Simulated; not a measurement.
A nudged elastic band was laid between two geometries of ClH3Sn + H2 (7 atoms, charge 0, multiplicity 1).

All numbers below come from an electronic-structure code, RKS BLYP-D4/def2-SVP.

* movable images: 7
* climbing image: yes
* spring: 5.0 eV/Å²
* optimiser: quadratic models (default)
* start path: through a guess of the saddle point
* force threshold: 0.05 eV/Å
* iteration limit: 60
* end points: relaxed

Image 0:

```xyz
7
Properties=species:S:1:pos:R:3
Sn 0.485 0.000 -0.209
Cl 0.284 0.000 2.184
H 2.183 0.000 -0.539
H -0.292 1.439 -0.767
H -0.292 -1.439 -0.767
H -3.316 0.000 1.560
H -2.607 0.000 1.855
```

Image 8:

```xyz
7
Properties=species:S:1:pos:R:3
Sn -0.326 0.000 -0.545
Cl -0.579 0.000 3.566
H 1.169 0.000 0.314
H -0.462 1.418 -1.526
H -0.462 -1.418 -1.526
H -1.646 0.000 0.590
H -1.250 0.000 2.445
```

Which bonds break or form, and what moves?

Bonds broken: Sn1–Cl2, H6–H7. Bonds formed: Sn1–H6, Cl2–H7. ClH3Sn + H2 becomes ClH + H4Sn.

What energy profile does the band end with?

It converged. The highest image is number 5 of 0 to 8, 174.4 kJ/mol above the first end and 105.8 kJ/mol above the last; the last end lies 68.6 kJ/mol above the first. A vibrational analysis at the climbing image gives 2 clearly imaginary modes (1015i, 100i cm⁻¹): a point of higher order, so a lower path passes nearby. The orbitals stay closed-shell, which can raise the energy where a bond breaks towards radicals; this wasn't checked here.

```csv
image,path coordinate (Å),energy (kJ/mol),Sn1–Cl2 (Å),H6–H7 (Å),Sn1–H6 (Å)
0,0.00,0.0,2.40,0.77,4.19
1,0.58,0.2,2.40,0.77,3.73
2,1.15,4.3,2.41,0.77,3.18
3,1.72,28.1,2.44,0.77,2.72
4,2.30,96.7,2.59,0.80,2.31
5,2.87,174.4,2.90,0.99,2.01
6,3.42,117.4,3.24,1.36,1.80
7,3.97,77.6,3.67,1.60,1.75
8,4.52,68.6,4.12,1.90,1.74
```

What is the geometry of the highest image?


```xyz
7
Properties=species:S:1:pos:R:3
Sn -0.207 0.000 -0.176
Cl -0.145 0.000 2.723
H 1.504 0.000 0.088
H -0.684 1.470 -0.960
H -0.684 -1.470 -0.960
H -1.919 0.000 0.872
H -1.420 0.000 1.731
```

The run took 30 s on 1 thread of AMD EPYC 9R45 96-Core Processor (Zen 5) (shared host), peak memory 0.14 GiB.
